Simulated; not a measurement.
All-electron atom: Db3+ in [Rn] 5f14 7s2 (not the ground configuration). Method: Dirac Kohn-Sham, revPBE, spin-unpolarised, spherical densities, finite nucleus; Fermi nuclear charge, rms radius 5.96 fm (estimated from 0.836 A^(1/3) + 0.57 fm); computed with a radial shooting solver on a logarithmic mesh with Libxc functionals.

Radial electron density D(r) = 4 pi r^2 rho(r):

| r (bohr) | D(r) (e/bohr) |
|---|---|
| 0.001411 | 70.61 |
| 0.001928 | 95.06 |
| 0.002613 | 122.1 |
| 0.00357 | 149.5 |
| 0.004877 | 170.8 |
| 0.00661 | 178.9 |
| 0.00903 | 171.5 |
| 0.01234 | 156.6 |
| 0.01672 | 154.6 |
| 0.02284 | 178.8 |
| 0.0312 | 207.5 |
| 0.04229 | 199.3 |
| 0.05777 | 172.7 |
| 0.0783 | 192.0 |
| 0.107 | 206.5 |
| 0.1461 | 152.8 |
| 0.1981 | 149.7 |
| 0.2706 | 148.8 |
| 0.3696 | 79.13 |
| 0.501 | 60.65 |
| 0.6844 | 52.94 |
| 0.935 | 31.19 |
| 1.267 | 15.59 |
| 1.731 | 5.624 |
| 2.346 | 2.002 |
| 3.205 | 0.6876 |
| 4.379 | 0.1046 |
| 5.935 | 0.004493 |

D(r) has 5 maxima, at r = 0.00666, 0.0343, 0.0980, 0.234, 0.538 bohr, and minima at 0.0148, 0.0606, 0.170, 0.477 bohr, inside which lie 2.16, 10.73, 30.32, 63.88 electrons.

Run time: the calculation behind this took 0.26 s of wall time on one thread (processor not recorded).
